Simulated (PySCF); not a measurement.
Run record: excited-state job, `FC(F)=C(F)[C@@H]1C[C@@H]2CC[C@@H]21`.

Method: TDDFT CAM-B3LYP/def2-SVPD, vertical, gas phase, core orbitals frozen in the response (PySCF 2.14.0, density-fitted response routines). Geometry: PBE0-D3(BJ)/def2-SVP. The command runs a driver script over a list of jobs; the input below is this job's line of settings and its coordinates in Å.

Command:
```bash
OMP_NUM_THREADS=2 python probes_run.py task.json out
```

Input:
```
{"job": {"kind": "uv", "xc": "CAM-B3LYP", "basis": "def2-SVPD", "ip": false}, "charge": 0, "multiplicity": 1}
F      3.776455     1.431146     0.412155
C      2.965526     0.507749    -0.037543
F      3.603717    -0.603802    -0.327931
C      1.649188     0.656472    -0.193338
F      1.120459     1.845313     0.137056
C      0.711808    -0.374506    -0.693039
C     -0.448045     0.099235    -1.613043
C     -1.473389    -0.588712    -0.691379
C     -2.066945     0.315666     0.406751
C     -0.917998    -0.084031     1.364188
C     -0.326224    -1.003600     0.278313
H      1.306428    -1.164393    -1.172051
H     -0.562272     1.190590    -1.686687
H     -0.389717    -0.312234    -2.630415
H     -2.146963    -1.318432    -1.162262
H     -2.128370     1.383252     0.145005
H     -3.058963    -0.006899     0.754886
H     -0.267328     0.731030     1.709629
H     -1.261253    -0.640926     2.247633
H     -0.123260    -2.044613     0.567645
```

Problem. Estimate the output.

Solution. 
```
coarse grid: 17528 points
cycle   1  E = -608.8209429573  dE =  2.068e+00  |g| = 7.674e-01  |ddm| = 9.090e+00
cycle   2  E = -608.7842894864  dE =  3.665e-02  |g| = 9.518e-01  |ddm| = 2.398e+00
cycle   3  E = -608.9366542573  dE = -1.524e-01  |g| = 7.277e-02  |ddm| = 1.311e+00
cycle   4  E = -608.9374434552  dE = -7.892e-04  |g| = 3.387e-02  |ddm| = 1.764e-01
cycle   5  E = -608.9376375113  dE = -1.941e-04  |g| = 1.158e-02  |ddm| = 7.282e-02
cycle   6  E = -608.9376593778  dE = -2.187e-05  |g| = 2.353e-03  |ddm| = 2.014e-02
cycle   7  E = -608.9376605353  dE = -1.158e-06  |g| = 5.236e-04  |ddm| = 6.861e-03
final grid: 172824 points
cycle   8  E = -609.0401908613  dE = -5.803e-05  |g| = 5.288e-03  |ddm| = 2.015e-01
cycle   9  E = -609.0401893338  dE =  1.527e-06  |g| = 6.257e-03  |ddm| = 2.488e-02
cycle  10  E = -609.0401967348  dE = -7.401e-06  |g| = 4.223e-04  |ddm| = 9.929e-03
cycle  11  E = -609.0401967600  dE = -2.520e-08  |g| = 2.674e-04  |ddm| = 1.403e-03
cycle  12  E = -609.0401967764  dE = -1.647e-08  |g| = 3.892e-05  |ddm| = 6.256e-04
cycle  13  E = -609.0401967768  dE = -3.579e-10  |g| = 1.213e-05  |ddm| = 1.698e-04
converged SCF energy = -609.0401967768

Static polarisability (au): isotropic 90.647, principal 78.511 82.454 110.977

Singlet excitations
state   eV       nm        f      main configurations
  1   6.4358    192.6   0.01277   H->L 0.78, H->L+2 0.11
  2   7.0546    175.7   0.03772   H->L+1 0.27, H->L+3 0.20, H->L+8 0.12
  3   7.3053    169.7   0.36754   H->L+1 0.41, H->L+2 0.31, H->L+4 0.08
  4   7.5009    165.3   0.06973   H->L+2 0.32, H->L+3 0.27, H->L+1 0.18
  5   7.6690    161.7   0.00451   H-1->L 0.61, H-1->L+2 0.30
  6   7.9235    156.5   0.00578   H-1->L+1 0.80
  7   7.9914    155.1   0.04420   H->L+4 0.51, H-2->L 0.15
  8   8.1220    152.7   0.02222   H-2->L+2 0.25, H->L+5 0.21, H-2->L 0.18
  9   8.1892    151.4   0.00105   H-2->L 0.17, H-2->L+1 0.15, H-1->L+2 0.15
 10   8.2281    150.7   0.00920   H-1->L+2 0.22, H-2->L 0.11, H-1->L+3 0.09

Triplet excitations (Tamm-Dancoff, eV): 4.3411 6.1438 6.6874 7.3589
```

The SCF starts on a coarse grid where the log names one; the energy can jump when the final grid takes over, and dE then counts from the start density on the new grid. H and L stand for HOMO and LUMO; the number after each pair is its weight.

Problem. Give the mean polarisability as a volume in Å³, and the ratio of the largest to the smallest principal value.

Solution. 90.647 au × 0.148185 = 13.43 Å³; 110.977/78.511 = 1.41.

Main results: HOMO -8.44 eV, LUMO 1.07 eV; lowest singlet 6.44 eV; lowest triplet 4.34 eV (Tamm–Dancoff); mean polarisability 90.6 au.

The run took 82 s wall, 3.0 min CPU on Intel Xeon Platinum 8259CL at 2.50 GHz, 2 threads, shared host, and the process peaked at 1.9 GiB of memory.

One conformer stands for the species.
Labels such as C1 count atoms from 1, the log's own numbers from 0.
